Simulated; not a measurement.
The numbers below are computed, except where a source is named.
All-electron atom: Bh0.2+ in [Rn] 5f14 6d4.8 7s2 (fractional occupations, a model configuration).

Level of theory: scalar-relativistic Kohn-Sham, LDA (Slater exchange, Perdew-Wang correlation), spin-unpolarised, spherical densities, finite nucleus; Fermi nuclear charge, rms radius 5.97 fm (estimated from 0.836 A^(1/3) + 0.57 fm) (a radial shooting solver on a logarithmic mesh with Libxc functionals).

Energy parts (hartree):
| part | energy |
|---|---|
| total | -41460.1984 |
| kinetic | 52854.7145 |
| electron-nucleus | -108704.0657 |
| Hartree | 14994.9683 |
| exchange-correlation | -605.8154 |

Orbitals (lengths in bohr, moments of r in powers of bohr; r(max) is where P^2 peaks):
orbital  occ.  eigenvalue (hartree)   <1/r>      <r^2>    r(max)
1s          2             -6237.987   166.7  0.0001651  0.005946
2s          2             -1241.942   39.38   0.002415   0.03750
2p          6             -963.1066   29.46   0.002398   0.03390
3s          2             -328.3609   14.20    0.01561    0.1077
3p          6             -253.4093   11.50    0.01809    0.1147
3d         10             -203.2352   10.43    0.01533   0.09467
4s          2             -91.12122   6.227    0.07005    0.2387
4p          6             -66.80983   5.188    0.08642    0.2633
4d         10             -47.70640   4.660    0.09316    0.2659
4f         14             -29.27602   4.312    0.08551    0.2249
5s          2             -22.40881   2.932     0.2754    0.4787
5p          6             -14.40848   2.437     0.3640    0.5429
5d         10              -7.61651   2.065     0.4777    0.6002
6s          2              -3.66038   1.282      1.234    0.9744
6p          6              -1.68182  0.9810      1.988     1.188
5f         14              -1.39950   1.575     0.8150    0.6863
7s          2              -0.32849  0.4450      9.085     2.415
6d        4.8              -0.22946  0.5990      5.586     1.656

The highest occupied level is 6d at -6.244 eV. The electron density at the nucleus is 2.554e+07 e/bohr^3 (large components only). Summed over all electrons, <r^2> = 81.40 bohr^2, which gives a Langevin (diamagnetic) susceptibility term of -64.5 x 10^-6 cm^3/mol.

Time and hardware: the calculation behind this took 0.25 s of wall time on one thread (processor not recorded).
